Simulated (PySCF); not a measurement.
**Adiabatic ionisation energy: calculation against experiment**

Level of theory: ωB97X-D3(BJ)/ma-def2-TZVP single points in PySCF, grid level 2; every species was optimised with PBE0-D3(BJ)/def2-SVP. Zero-point energies come from unscaled PBE0-D3(BJ)/def2-SVP harmonic frequencies.

| molecule | computed / eV | measured / eV | difference |
| --- | --- | --- | --- |
| dimethyl disulfide, `CSSC` (C2H6S2) | 8.25 | 7.40 | 0.85 |
| hydrazine, `NN` (H4N2) | 7.90 | 8.10 | -0.20 |
| difluoromethyl radical, `F[CH]F` (CHF2•, doublet) | 8.79 | 8.74 | 0.05 |
| cyclobutanone, `O=C1CCC1` (C4H6O) | 9.31 | 9.35 | -0.04 |
| allyl bromide, `C=CCBr` (C3H5Br) | 9.93 | 9.96 | -0.03 |
| arsine, `[AsH3]` (AsH3) | 9.74 | 10.03 | -0.29 |
| chlorine fluoride, `FCl` (ClF) | 12.66 | 12.66 | 0.00 |

Measured values: NIST Chemistry WebBook, evaluated or the median of agreeing entries. Mean signed difference 0.05 eV, mean absolute 0.21 eV, over these rows.

dimethyl disulfide: the gap is larger than usual, and may come from another state, site, conformer or species, from an onset or band maximum that doesn't mark the energy named, from the functional or basis, or from an outlying measurement.

Task: What do calculation and experiment give for isoprene, `C=CC(=C)C` (C5H8)?

Result: Computed 8.59 eV, measured 8.86 eV.

Timing: 8 timed runs behind this (inputs of 2 to 13 atoms) took 27 s to 13 min of wall time each (median 3.5 min), on one thread of various Arm Neoverse and Intel Xeon processors. The hosts were shared, so the times are rough.
